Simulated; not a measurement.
The numbers below are computed, except where a source is named.
Isoelectronic series with 20 electrons, all held in the configuration [Ar] 3d2, which need not be the ground one along the series. Level of theory: Dirac Kohn-Sham, LDA (Slater exchange, Perdew-Wang correlation), spin-unpolarised, spherical densities, finite nucleus; open shells fill j = l - 1/2 first; Fermi nuclear charge, rms radius of each element as measured or else 0.836 A^(1/3) + 0.57 fm (a radial shooting solver on a logarithmic mesh with Libxc functionals). Total energies (hartree) and mean radii <r> (bohr) (* marks an orbital that is empty in some or all of the ions):

Th70+: E (hartree) -20920.5605; 4p1/2* 0.2679; 4s1/2* 0.2755; 3d5/2* 0.1326; 3d3/2 0.1281; 3p3/2 0.1502; 3p1/2 0.1350; 3s1/2 0.1446
Pa71+: E (hartree) -21472.3173; 4p1/2* 0.2637; 4s1/2* 0.2712; 3d5/2* 0.1309; 3d3/2 0.1263; 3p3/2 0.1482; 3p1/2 0.1328; 3s1/2 0.1423
U72+: E (hartree) -22033.2075; 4p1/2* 0.2595; 4s1/2* 0.2671; 3d5/2* 0.1292; 3d3/2 0.1246; 3p3/2 0.1462; 3p1/2 0.1307; 3s1/2 0.1401
Np73+: E (hartree) -22605.6350; 4p1/2* 0.2555; 4s1/2* 0.2630; 3d5/2* 0.1276; 3d3/2 0.1229; 3p3/2 0.1443; 3p1/2 0.1285; 3s1/2 0.1379
Pu74+: E (hartree) -23187.3314; 4p1/2* 0.2515; 4s1/2* 0.2590; 3d5/2* 0.1260; 3d3/2 0.1213; 3p3/2 0.1425; 3p1/2 0.1265; 3s1/2 0.1357
Am75+: E (hartree) -23780.5141; 4p1/2* 0.2477; 4s1/2* 0.2551; 3d5/2* 0.1245; 3d3/2 0.1197; 3p3/2 0.1407; 3p1/2 0.1244; 3s1/2 0.1336
Cm76+: E (hartree) -24385.3853; 4p1/2* 0.2439; 4s1/2* 0.2513; 3d5/2* 0.1230; 3d3/2 0.1181; 3p3/2 0.1389; 3p1/2 0.1224; 3s1/2 0.1316
Bk77+: E (hartree) -25001.0496; 4p1/2* 0.2402; 4s1/2* 0.2475; 3d5/2* 0.1215; 3d3/2 0.1166; 3p3/2 0.1371; 3p1/2 0.1204; 3s1/2 0.1295
Cf78+: E (hartree) -25628.0876; 4p1/2* 0.2365; 4s1/2* 0.2439; 3d5/2* 0.1200; 3d3/2 0.1151; 3p3/2 0.1354; 3p1/2 0.1185; 3s1/2 0.1275
Es79+: E (hartree) -26267.1450; 4p1/2* 0.2329; 4s1/2* 0.2403; 3d5/2* 0.1186; 3d3/2 0.1136; 3p3/2 0.1338; 3p1/2 0.1166; 3s1/2 0.1255
Fm80+: E (hartree) -26918.1103; 4p1/2* 0.2294; 4s1/2* 0.2367; 3d5/2* 0.1172; 3d3/2 0.1122; 3p3/2 0.1321; 3p1/2 0.1147; 3s1/2 0.1236
Md81+: E (hartree) -27581.7990; 4p1/2* 0.2260; 4s1/2* 0.2333; 3d5/2* 0.1159; 3d3/2 0.1108; 3p3/2 0.1306; 3p1/2 0.1129; 3s1/2 0.1217
No82+: E (hartree) -28258.3070; 4p1/2* 0.2226; 4s1/2* 0.2298; 3d5/2* 0.1146; 3d3/2 0.1094; 3p3/2 0.1290; 3p1/2 0.1111; 3s1/2 0.1198
Lr83+: E (hartree) -28947.4703; 4p1/2* 0.2192; 4s1/2* 0.2265; 3d5/2* 0.1133; 3d3/2 0.1081; 3p3/2 0.1275; 3p1/2 0.1093; 3s1/2 0.1180
Rf84+: E (hartree) -29650.6398; 4p1/2* 0.2160; 4s1/2* 0.2232; 3d5/2* 0.1120; 3d3/2 0.1068; 3p3/2 0.1260; 3p1/2 0.1075; 3s1/2 0.1162
Db85+: E (hartree) -30367.7381; 4p1/2* 0.2127; 4s1/2* 0.2200; 3d5/2* 0.1108; 3d3/2 0.1055; 3p3/2 0.1245; 3p1/2 0.1058; 3s1/2 0.1144
Sg86+: E (hartree) -31099.1794; 4p1/2* 0.2096; 4s1/2* 0.2168; 3d5/2* 0.1096; 3d3/2 0.1042; 3p3/2 0.1231; 3p1/2 0.1041; 3s1/2 0.1126
Bh87+: E (hartree) -31845.4016; 4p1/2* 0.2064; 4s1/2* 0.2136; 3d5/2* 0.1084; 3d3/2 0.1030; 3p3/2 0.1217; 3p1/2 0.1024; 3s1/2 0.1109
Hs88+: E (hartree) -32607.1431; 4p1/2* 0.2034; 4s1/2* 0.2105; 3d5/2* 0.1072; 3d3/2 0.1018; 3p3/2 0.1203; 3p1/2 0.1008; 3s1/2 0.1092

Time and hardware: 19 timed runs behind this took 0.09 s of wall time each, on one thread (processor not recorded).
